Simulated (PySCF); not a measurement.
Compound: C₅H₅F₂NOS.
SMILES with atom numbers: `[CH3:1][C:2]([F:3])([F:4])[O:5][C@@:6]1([C:7]#[N:8])[CH2:9][S:10]1` (hydrogens: H11, H12, H13 on C1; H14, H15 on C9)

Theory: PBE0-D3(BJ)/def2-SVP geometry optimisation, gas phase (PySCF).

What internal coordinates does the optimisation give?

```tsv
bond	length (Å)	order
C1–C2	1.497	single
C2–F3	1.350	single
C2–F4	1.358	single
C2–O5	1.376	single
O5–C6	1.391	single
C6–C7	1.453	single
C7≡N8	1.157	triple
C6–C9	1.490	single
C9–S10	1.806	single
C6–S10	1.804	single
C1–H11, C1–H12, C1–H13	1.097	single
C9–H14	1.095	single
C9–H15	1.093	single
```

Bonds in one row agree within 0.01 Å and their mean is given. Orders are formal, as drawn. A selection of angles:
```tsv
angle	degrees
C1–C2–F3	111.6
C1–C2–F4	110.4
C1–C2–O5	109.8
F3–C2–F4	105.3
F3–C2–O5	109.8
F4–C2–O5	109.7
C2–O5–C6	118.2
O5–C6–C7	112.9
O5–C6–C9	120.7
O5–C6–S10	115.9
C7–C6–C9	118.4
C7–C6–S10	115.1
C9–C6–S10	65.7
C6–C7–N8	179.4
C6–C9–S10	65.6
C6–S10–C9	48.7
```

Dihedral angles: C1–C2–O5–C6 164° (antiperiplanar); C2–O5–C6–C7 -88° (synclinal); O5–C6–C9–S10 107° (anticlinal); O5–C6–S10–C9 -114° (anticlinal).

The 3-membered ring C6–C9–S10 has internal angles of 48.7° to 65.7°. The C–C distances run from 1.453 Å (C6–C7, drawn single) to 1.497 Å (C1–C2, drawn single), a spread of 0.044 Å. Of the pairs four or more bonds apart, F4···H15 is among the closest relative to their van der Waals radii: 2.31 Å, 87 % of the sum of Bondi's values. S10 (sulfide sulfur) is bent (angle 48.7°).

Point group: C1 (no symmetry element, even within 0.4 Å). PBE0-D3(BJ)/def2-SVP frequencies: not computed here. One conformer, not necessarily the lowest.

The run took about 2.2 min of CPU time (one thread, shared machine). This is the geometry optimisation.
